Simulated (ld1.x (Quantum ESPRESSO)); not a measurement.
## Pseudopotential generation for neptunium (Np): ultrasoft, PBE, scalar-relativistic.

ld1.x (Quantum ESPRESSO) 7.5 input, shortened:

```
&input
   title='Np', zed=93., rel=1, dft='PBE', iswitch=3,
   config='[Rn] 5f4 6d1 7s0 7p0'
 /
 &inputp
   pseudotype=3, tm=.true., lloc=-2, rcloc=1.35,
   nlcc=.false.
 /
8
6S  1  0   2.00   0.00  1.80  2.00  0.0
7S  2  0   0.00   0.00  1.80  2.00  0.0
6P  2  1   6.00   0.00  2.25  2.45  0.0
7P  3  1   0.00   0.00  2.25  2.45  0.0
6D  3  2   1.00   0.00  2.35  2.55  0.0
6D  3  2   0.00   3.45  2.35  2.55  0.0
5F  4  3   4.00   0.00  1.35  1.65  0.0
5F  4  3   0.00   2.00  1.35  1.65  0.0
 &test
   configts(1)='5f4 6s2 6p6 6d1 7s0 7p0'
 /
```

Q: Is the overlap operator S = 1 + Σ q|β⟩⟨β| positive definite (Bessel basis up to 400 Ry)?

A: No: its lowest eigenvalue is -0.041, in the p channel, so the generalised eigenproblem breaks down once the basis is large enough.

Its largest configuration-test error is -1725 meV (5f4 6s2 6p6 6d1 7s2 7p0), which is poor. Test run stopped at test 3 of 7 (negative rho).

An occupied level of the Bessel-basis test differs from the generator's by 0.96 Ry, so cutoffs and ghosts were not judged. Its overlap operator is not positive definite in a basis up to 400 Ry (lowest eigenvalue p -0.04), so the file is unfit for use: the generalised eigenproblem breaks down once the basis is large enough, and its test numbers describe a broken file.

Cost: the run behind this took 3.2 s of wall time on one thread (processor not recorded).
